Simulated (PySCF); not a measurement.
## Checking a proposed structure

A compound C5H7ClO3Si gives the data below (simulated from a calculation) and was assigned the structure `C[SiH2]/C=C(\Cl)C(=O)OC=O`.

13C{1H} NMR (computed): δ 201.9 (CH), 178.1 (C), 156.3 (C), 155.9 (CH2), 25.0 (CH3).

1H NMR (400 MHz, computed): δ 9.69 (s, 1H), 7.08 (m, 1H), 6.93 (m, 1H), 5.67 (s, 1H), 2.25 (s, 3H).

- structure optimised with GFN2-xTB
- PBE0/pcSseg-1 with gauge-including orbitals
- program: PySCF
- relativity neglected, averaged over atoms made equivalent by symmetry, fast rotation or ring inversion, isolated molecule, one computed conformer

Referencing at the same level of theory: 1H, 13C against TMS.

Question: Compare with the shifts computed for the proposed structure, pairing carbons in order of shift.

Answer: Atoms are numbered as in `[CH3:1][SiH2:2]/[CH:3]=[C:4](\[Cl:5])[C:6](=[O:7])[O:8][CH:9]=[O:10]`. Each H is labelled by its parent atom.

| atom | computed for proposal | given list | difference |
| --- | --- | --- | --- |
| C6 | 160.9 | 201.9 | -41.0 |
| C9 | 158.8 | 178.1 | -19.3 |
| C3 | 155.1 | 156.3 | -1.2 |
| C4 | 147.3 | 155.9 | -8.6 |
| C1 | -8.4 | 25.0 | -33.4 |

The rms difference is 25.5 ppm and the largest -41.0 ppm at C6 (anhydride carbonyl carbon). The carbon types in order of shift don't match either: C, CH, CH, C, CH3 for the proposal against CH, C, C, CH2, CH3 in the data. The proposal doesn't fit.

Question: Which isomer fits?

Answer: SMILES C=C(C=O)[Si@H](Cl)OC(C)=O.

- Carbon types of the structure: 2 × C, 1 × CH, 1 × CH2, 1 × CH3, leaving 1 H on heteroatoms.
- δC 201.9: aldehyde carbonyl carbon; the double bond to the heteroatom, with no lone-pair donor beside it, deshields it most.
- δC 156.3: α carbon of a C=C–C=O unit; the olefinic region.
- δC 155.9: β carbon of a C=C–C=O unit; conjugation with the carbonyl draws π density from the β position.
- δH 9.69: hydrogen on an aldehyde carbonyl carbon; deshielded by the polar, anisotropic C=O bond.

Other isomers checked: C[Si](O)(O)c1occc1Cl (rms 31.4 ppm).

The data come from this structure; uniqueness wasn't tested.

Shifts are as computed. Against solution values, carbons near 30 ppm lie about +3 ppm off and those near 130 ppm about +5 ppm. Of 1211 compounds with measured shifts, 218 miss one by over three times the rms of a fit or turn the order of signals round; such compounds aren't used in these exercises. Multiplicities follow the n + 1 count of equivalent neighbours, as no J values were calculated; m marks all less simple cases, F and P coupling included.

Timing: 3 timed runs behind this (PBE0/pcSseg-1 NMR shielding; inputs of 17 atoms) took 74 to 84 s of wall time each, on one thread of Arm Neoverse N1. The hosts were shared with other jobs, which can slow a run.
